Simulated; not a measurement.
All-electron atom: Cd2+ in [Kr] 4d10.

All-electron calculation, scalar-relativistic Kohn-Sham, BLYP, spin-unpolarised, spherical densities, point nucleus. Program: a radial shooting solver on a logarithmic mesh with Libxc functionals.

Energy parts (Ry):
| part | energy |
|---|---|
| total | -11188.54790 |
| kinetic | 11643.22281 |
| electron-nucleus | -26987.37956 |
| Hartree | 4464.48292 |
| exchange-correlation | -308.87406 |

Orbitals (lengths in bohr, moments of r in powers of bohr; r(90%) holds 90 % of the orbital's charge):
orbital  occ.  eigenvalue (Ry)  r(90%)
1s          2        -1951.327  0.0546
2s          2        -290.8699   0.203
2p          6        -261.1606   0.187
3s          2        -55.31614   0.528
3p          6        -45.57267   0.537
3d         10        -30.31619   0.529
4s          2         -9.16726    1.28
4p          6         -6.30476    1.42
4d         10         -2.23064    1.99

The highest occupied level is 4d at -30.349 eV. The density falls to 0.001 e/bohr^3 at r = 3.26 bohr.

Run on one thread of a shared host, so times are rough (Intel(R) Xeon(R) Platinum 8488C): 0.12 s of CPU time, 0.13 s wall, 14 iterations on 2486 mesh points.
